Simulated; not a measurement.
Reaction (silylene formation by 1,1-elimination): `OC1=C([SiH2]Cl)C1` → `OC1=CC1` + `[SiH]Cl`

Program: an electronic-structure code. Geometries: PBE0-D4/def2-TZVP. ΔE: electronic, gas phase. CCSD(T)/CBS adds triple-zeta CCSD(T) − MP2 to the extrapolated MP2 energy (def2 sets, frozen cores). This one scheme is used for every species. DFT in def2-TZVPP. One conformer a species, not always the lowest.

CCSD(T)/CBS gives +234.4 kJ/mol.

Question: Another level gave +251.7 kJ/mol. Which?
A. r2SCAN0/def2-TZVPP
B. B97M-V/def2-TZVPP
C. BLYP/def2-TZVPP
D. CAM-B3LYP/def2-TZVPP

Answer: A. r2SCAN0 251.7, CAM-B3LYP 226.5, B97M-V 233.3, BLYP 195.6 kJ/mol.

Largest T1 diagnostic among the species: 0.013.

Leaving LDA and LC-ωPBE aside and taking each functional with its dispersion term where it has one, the values, not all of them listed here, spread over 40.2 kJ/mol, from BLYP-D4 to r2SCAN0-D4. LDA lies +30.8 kJ/mol from PBE without D4. At CCSD(T), def2-SVP lies −13.9 kJ/mol from the extrapolated value and def2-TZVPP −4.8 kJ/mol.

CCSD(T)/CBS has its own doubt, a few kJ/mol and more with outer-core shells, so smaller differences from it don't rank the levels.

Wall-clock times of runs on species here (3 to 11 atoms): BLYP-D4/def2-TZVPP single point (3 runs), 1.2 to 1.4 s each; PBE0-D4/def2-TZVP vibrational analysis (3 runs), 11 s to 1.9 min each. They ran on 2 to 4 threads of Arm Neoverse V2 or Intel Xeon 6975P-C (where recorded). Some hosts were shared, so the times are rough. The program was a development build.
